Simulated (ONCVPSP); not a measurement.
# Building the ONCV potential for Br (BLYP, fully relativistic).

```json
{
 "Element": "Br",
 "Generator": "ONCVPSP 4.0.1",
 "Type": "optimised norm-conserving Vanderbilt (ONCV)",
 "Functional": "BLYP",
 "Relativity": "fully relativistic",
 "Frozen core": "[Ar] 3d10",
 "Valence charge": "7",
 "Reference configuration": "4s1 4p6",
 "Partial waves": "4s: rc 1.05 bohr, ncon 5, nbas 8, qcut 7.4 1/bohr, 3 projectors, debl 1.8 Ha; 4p: rc 1.55 bohr, ncon 3, nbas 6, qcut 6 1/bohr, 2 projectors, debl 2.4 Ha; d scattering state at 0.05 Ha: rc 1.05 bohr, ncon 4, nbas 7, qcut 7.7 1/bohr, local",
 "Local potential": "the d channel",
 "Core correction": "Teter function, fcfact 3.5, rcfact 1.45"
}
```

Open shells are filled in proportion to 2j + 1.

All-electron outer shells of the reference configuration (BLYP, scalar-relativistic, ld1.x):

| shell | level (eV) | outermost node (bohr) | outermost maximum (bohr) |
| --- | --- | --- | --- |
| 3p | -174.81 | 0.21 | 0.48 |
| 3d | -68.13 | – | 0.43 |
| 4s | -20.82 | 0.67 | 1.41 |
| 4p | -8.30 | 0.70 | 1.64 |

(1) Does the generator finish with these settings?

Results:

(1) No. ONCVPSP 4.0.1 stopped with "optimize: ERROR ps0norm > uunorm, code will stop": the continuity conditions at rc already need more norm inside rc than the all-electron wave has, so norm conservation cannot be met. It happened in the s channel.

Cost: the ONCVPSP run behind this lasted 0.29 s of wall time on one thread (processor not recorded).
